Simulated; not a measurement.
A nudged elastic band was laid between two geometries of C₂H₁₀SSi₂ (15 atoms, charge 0, multiplicity 1).

The calculation used RKS r2SCAN/6-31G.

- movable images: 7
- climbing image: yes
- spring: 5.0 eV/Å²
- optimiser: quadratic models (default)
- start path: through a guess of the saddle point
- force threshold: 0.05 eV/Å
- iteration limit: 53
- end points: relaxed

Image 0:

```xyz
15
Properties=species:S:1:pos:R:3
C -2.211 -0.485 -0.423
Si -0.459 -1.118 -0.885
Si 1.119 -0.567 0.793
C 1.255 1.342 1.029
S 1.933 2.257 -0.495
H -2.217 0.607 -0.324
H -2.933 -0.764 -1.199
H -2.540 -0.920 0.528
H -0.038 -0.520 -2.206
H -0.476 -2.615 -1.064
H 0.676 -1.167 2.108
H 2.482 -1.111 0.463
H 0.296 1.787 1.315
H 1.982 1.565 1.818
H 1.109 1.658 -1.429
```

Image 8:

```xyz
15
Properties=species:S:1:pos:R:3
C -2.416 -0.674 -0.442
Si -0.738 -1.499 -0.891
Si 1.013 -0.688 0.483
C 0.956 1.168 0.422
S 2.465 2.050 0.581
H -2.351 0.413 -0.565
H -3.214 -1.049 -1.094
H -2.687 -0.891 0.598
H -0.420 -1.222 -2.340
H -0.867 -2.998 -0.745
H 0.863 -1.332 1.856
H 2.355 -1.156 -0.030
H 0.050 1.751 0.563
H 2.631 2.855 1.811
H 2.336 3.223 -0.177
```

(1) What changes between the two ends?

(2) Give the energies along the band, and the barrier.

(3) What is the geometry of the highest image?

The band took 44 iterations and about 30 core-minutes.

Results:

(1) Bonds broken: C4–H14. Bonds formed: S5–H14.

(2) The forces met the threshold. The highest image is number 4 of 0 to 8, 101.3 kcal/mol above the first end and 18.2 kcal/mol above the last; the last end lies 83.2 kcal/mol above the first. Beside the main top the profile has a ripple of under 15 meV (maxima at images 1, 4), which may be a very shallow well or noise. Neighbouring images differ by up to 4.4 eV, so the band resolves the path poorly. A vibrational analysis at the climbing image gives one clearly imaginary mode, 792i cm⁻¹: a first-order saddle point. The orbitals stay closed-shell, which can raise the energy where a bond breaks towards radicals; this wasn't checked here. Limits of this set-up: no polarisation functions.

| image | path coordinate (Å) | energy (kcal/mol) | C4–H14 (Å) | S5–H14 (Å) |
| --- | --- | --- | --- | --- |
| 0 | 0.00 | 0.0 | 1.10 | 2.42 |
| 1 | 1.64 | 0.3 | 1.10 | 2.41 |
| 2 | 3.27 | 0.0 | 1.09 | 2.49 |
| 3 | 4.91 | 0.0 | 1.10 | 2.47 |
| 4 | 6.54 | 101.3 | 2.07 | 1.39 |
| 5 | 7.60 | 85.9 | 2.69 | 1.48 |
| 6 | 8.65 | 83.8 | 2.59 | 1.42 |
| 7 | 9.70 | 83.5 | 2.68 | 1.45 |
| 8 | 10.76 | 83.2 | 2.75 | 1.48 |

(3) 
```xyz
15
Properties=species:S:1:pos:R:3
C -2.360 -0.744 -0.489
Si -0.569 -1.331 -0.873
Si 0.931 -0.627 0.834
C 1.140 1.229 1.346
S 2.070 2.147 -0.585
H -2.390 0.346 -0.377
H -3.042 -1.028 -1.297
H -2.719 -1.194 0.444
H -0.136 -0.752 -2.201
H -0.558 -2.834 -1.031
H 0.479 -1.236 2.146
H 2.309 -1.182 0.547
H 0.155 1.759 1.277
H 2.892 1.949 0.522
H 1.776 3.446 -0.231
```

The run took 18 min on 2 threads of Intel(R) Xeon(R) Platinum 8488C (Sapphire Rapids), on a shared host, peak memory 0.23 GiB.
